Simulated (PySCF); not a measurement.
Isomers of C2H11FN2Si2.

All values: PBE0/pcSseg-1 (PySCF) at GFN2-xTB geometries, gas phase, one conformer each.

(1) Rank by the lowest Hirshfeld charge on any atom, lowest value first.
A. `[NH2:1][CH2:2][CH2:3][SiH2:4][NH:5][SiH2:6][F:7]` with H–N1–C2–C3 54° and -64°, N1–C2–C3–Si4 58°, C2–C3–Si4–N5 169°, C3–Si4–N5–Si6 178°, Si4–N5–Si6–F7 -179°
B. `[NH2:1][CH2:2][CH2:3][NH:4][SiH2:5][SiH2:6][F:7]` with H–N1–C2–C3 62° and -55°, N1–C2–C3–N4 59°, C2–C3–N4–Si5 -139°, C3–N4–Si5–Si6 169°, N4–Si5–Si6–F7 171°
C. `[NH2:1][Si@H:2]([F:3])[NH:4][CH2:5][CH2:6][SiH3:7]` with H–N1–Si2–F3 -42° and -179°, N1–Si2–N4–C5 179°, Si2–N4–C5–C6 -75°, N4–C5–C6–Si7 -58°

(2) Rank by HOMO–LUMO gap, lowest first.
A. `[NH2:1][CH2:2][CH2:3][SiH2:4][NH:5][SiH2:6][F:7]` with H–N1–C2–C3 54° and -64°, N1–C2–C3–Si4 58°, C2–C3–Si4–N5 169°, C3–Si4–N5–Si6 178°, Si4–N5–Si6–F7 -179°
B. `[NH2:1][Si@H:2]([F:3])[NH:4][CH2:5][CH2:6][SiH3:7]` with H–N1–Si2–F3 -42° and -179°, N1–Si2–N4–C5 179°, Si2–N4–C5–C6 -75°, N4–C5–C6–Si7 -58°
C. `[NH2:1][CH2:2][CH2:3][NH:4][SiH2:5][SiH2:6][F:7]` with H–N1–C2–C3 62° and -55°, N1–C2–C3–N4 59°, C2–C3–N4–Si5 -139°, C3–N4–Si5–Si6 169°, N4–Si5–Si6–F7 171°
D. `[CH3:1][NH:2][CH2:3][SiH2:4][NH:5][SiH2:6][F:7]` with C1–N2–C3–Si4 -69°, N2–C3–Si4–N5 -162°, C3–Si4–N5–Si6 -173°, Si4–N5–Si6–F7 -177°
E. `[CH3:1][N:2]([CH3:3])[Si@H:4]([F:5])[NH:6][SiH3:7]` with C1–N2–Si4–F5 170°, N2–Si4–N6–Si7 -177°

(3) Rank by HOMO energy, highest first.
A. `[NH2:1][CH2:2][CH2:3][SiH2:4][NH:5][SiH2:6][F:7]` with H–N1–C2–C3 54° and -64°, N1–C2–C3–Si4 58°, C2–C3–Si4–N5 169°, C3–Si4–N5–Si6 178°, Si4–N5–Si6–F7 -179°
B. `[CH3:1][NH:2][CH2:3][SiH2:4][NH:5][SiH2:6][F:7]` with C1–N2–C3–Si4 -69°, N2–C3–Si4–N5 -162°, C3–Si4–N5–Si6 -173°, Si4–N5–Si6–F7 -177°
C. `[NH2:1][Si@H:2]([F:3])[NH:4][CH2:5][CH2:6][SiH3:7]` with H–N1–Si2–F3 -42° and -179°, N1–Si2–N4–C5 179°, Si2–N4–C5–C6 -75°, N4–C5–C6–Si7 -58°
D. `[NH2:1][CH2:2][CH2:3][NH:4][SiH2:5][SiH2:6][F:7]` with H–N1–C2–C3 62° and -55°, N1–C2–C3–N4 59°, C2–C3–N4–Si5 -139°, C3–N4–Si5–Si6 169°, N4–Si5–Si6–F7 171°

Results:

(1) A (-0.338 e), C (-0.319 e), B (-0.248 e).

(2) C (5.72 eV), D (6.60 eV), A (6.98 eV), E (7.10 eV), B (8.06 eV).

(3) B (-6.47 eV), D (-6.72 eV), A (-6.99 eV), C (-7.20 eV).

All values together:

| SMILES | μ (D) | HOMO (eV) | LUMO (eV) | lowest IAO charge (e) | highest IAO charge (e) | lowest Hirshfeld charge (e) | highest Hirshfeld charge (e) |
| --- | --- | --- | --- | --- | --- | --- | --- |
| CNC[SiH2]N[SiH2]F | 2.26 | -6.47 | 0.13 | -0.965 (N) | +1.220 (Si) | -0.338 (N) | +0.459 (Si) |
| N[Si@H](F)NCC[SiH3] | 1.95 | -7.20 | 0.86 | -0.853 (N) | +1.364 (Si) | -0.319 (N) | +0.466 (Si) |
| NCC[SiH2]N[SiH2]F | 0.62 | -6.99 | 0.00 | -0.965 (N) | +1.220 (Si) | -0.338 (N) | +0.459 (Si) |
| CN(C)[Si@H](F)N[SiH3] | 2.17 | -6.63 | 0.47 | -0.951 (N) | +1.367 (Si) | -0.328 (N) | +0.467 (Si) |
| NCCN[SiH2][SiH2]F | 1.98 | -6.72 | -1.00 | -0.679 (N) | +0.800 (Si) | -0.248 (N) | +0.340 (Si) |

Conformers: `[CH3:1][NH:2][CH2:3][SiH2:4][NH:5][SiH2:6][F:7]` with C1–N2–C3–Si4 -69°, N2–C3–Si4–N5 -162°, C3–Si4–N5–Si6 -173°, Si4–N5–Si6–F7 -177°; `[NH2:1][Si@H:2]([F:3])[NH:4][CH2:5][CH2:6][SiH3:7]` with H–N1–Si2–F3 -42° and -179°, N1–Si2–N4–C5 179°, Si2–N4–C5–C6 -75°, N4–C5–C6–Si7 -58°; `[NH2:1][CH2:2][CH2:3][SiH2:4][NH:5][SiH2:6][F:7]` with H–N1–C2–C3 54° and -64°, N1–C2–C3–Si4 58°, C2–C3–Si4–N5 169°, C3–Si4–N5–Si6 178°, Si4–N5–Si6–F7 -179°; `[CH3:1][N:2]([CH3:3])[Si@H:4]([F:5])[NH:6][SiH3:7]` with C1–N2–Si4–F5 170°, N2–Si4–N6–Si7 -177°; `[NH2:1][CH2:2][CH2:3][NH:4][SiH2:5][SiH2:6][F:7]` with H–N1–C2–C3 62° and -55°, N1–C2–C3–N4 59°, C2–C3–N4–Si5 -139°, C3–N4–Si5–Si6 169°, N4–Si5–Si6–F7 171°.

Time and hardware: 5 timed runs behind this (PBE0/pcSseg-1 NMR shielding; inputs of 18 atoms) took 26 to 69 s of wall time each (median 52 s), on one thread of Arm Neoverse N1 (where recorded). Some hosts were shared with other jobs.
